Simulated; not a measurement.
Ionisation ladder of californium, from Cf LXVII to Cf LXXXVIII. Each ion is in the ground configuration listed by NIST, and IE = E(next ion) - E(this ion). All-electron calculation, scalar-relativistic Kohn-Sham, PBE, spin-polarised, spherical densities, finite nucleus; open shells are filled with parallel spins first (spin-orbit coupling, left out, can overturn this in heavy ions); Fermi nuclear charge, rms radius 5.84 fm (estimated from 0.836 A^(1/3) + 0.57 fm). Program: a radial shooting solver on a logarithmic mesh with Libxc functionals.

species          configuration  E (hartree)  IE, Delta-SCF (eV)  -e(HOMO) (eV)     HOMO  <r> HOMO (bohr)  IE, NIST (eV)    kind  error (eV)
Cf LXVII     [Ar] 3d10 4s2 4p2  -29031.9844              4784.9         4748.1    4p up            0.274           5100  theory      -315.1
Cf LXVIII    [Ar] 3d10 4s2 4p1  -28856.1412              4865.0         4828.6    4p up            0.273           5190  theory      -325.0
Cf LXIX          [Ar] 3d10 4s2  -28677.3549              5460.7         5422.0       4s            0.259           5430  theory       +30.7
Cf LXX           [Ar] 3d10 4s1  -28476.6777              5554.1         5515.0    4s up            0.259           5520  theory       +34.1
Cf LXXI              [Ar] 3d10  -28272.5679              8836.5         8751.1       3d            0.123           8730  theory      +106.5
Cf LXXII              [Ar] 3d9  -27947.8343              9020.2         8934.4  3d down            0.123           8900  theory      +120.2
Cf LXXIII             [Ar] 3d8  -27616.3495              9204.7         9118.5  3d down            0.122           9090  theory      +114.7
Cf LXXIV              [Ar] 3d7  -27278.0836              9389.8         9303.4  3d down            0.122           9290  theory       +99.8
Cf LXXV               [Ar] 3d6  -26933.0139              9575.3         9488.7  3d down            0.121           9480  theory       +95.3
Cf LXXVI              [Ar] 3d5  -26581.1277              9814.4         9724.9    3d up            0.120           9660  theory      +154.4
Cf LXXVII             [Ar] 3d4  -26220.4534             10006.4         9916.3    3d up            0.119          10140  theory      -133.6
Cf LXXVIII            [Ar] 3d3  -25852.7264             10199.1        10108.6    3d up            0.119          10330  theory      -130.9
Cf LXXIX              [Ar] 3d2  -25477.9179             10392.3        10301.6    3d up            0.118          10550  theory      -157.7
Cf LXXX               [Ar] 3d1  -25096.0068             10585.9        10495.1    3d up            0.118          10740  theory      -154.1
Cf LXXXI                  [Ar]  -24706.9825             11663.1        11586.1       3p            0.131          11300  theory      +363.1
Cf LXXXII         [Ne] 3s2 3p5  -24278.3705             11834.7        11758.2  3p down            0.130          11470  theory      +364.7
Cf LXXXIII        [Ne] 3s2 3p4  -23843.4526             12003.3        11928.1  3p down            0.130          11650  theory      +353.3
Cf LXXXIV         [Ne] 3s2 3p3  -23402.3397             12226.0        12146.0    3p up            0.129          11820  theory      +406.0
Cf LXXXV          [Ne] 3s2 3p2  -22953.0442             12400.6        12321.1    3p up            0.129          13450  theory     -1049.4
Cf LXXXVI         [Ne] 3s2 3p1  -22497.3313             12572.1        12494.0    3p up            0.128          13660  theory     -1087.9
Cf LXXXVII            [Ne] 3s2  -22035.3158             14141.0        14063.7       3s            0.125          14080  theory       +61.0
Cf LXXXVIII           [Ne] 3s1  -21515.6439             14337.1        14258.5    3s up            0.125          14280  theory       +57.1

Reference values: NIST Atomic Spectra Database (exp. = measured, semi-emp. = semi-empirical, theory = theoretical value adopted there). The ionisation energy per charge of the ion left behind rises most, in proportion, at Cf LXXI ([Ar] 3d10), from 79.344 to 124.46 eV. Open shells are spherical and high-spin; term and fine-structure splittings are not resolved. Spin-orbit splitting is averaged out at the scalar-relativistic level.

Cost: 23 timed runs behind this took 0.08 to 0.2 s of wall time each (median 0.13 s), on one thread (processor not recorded).
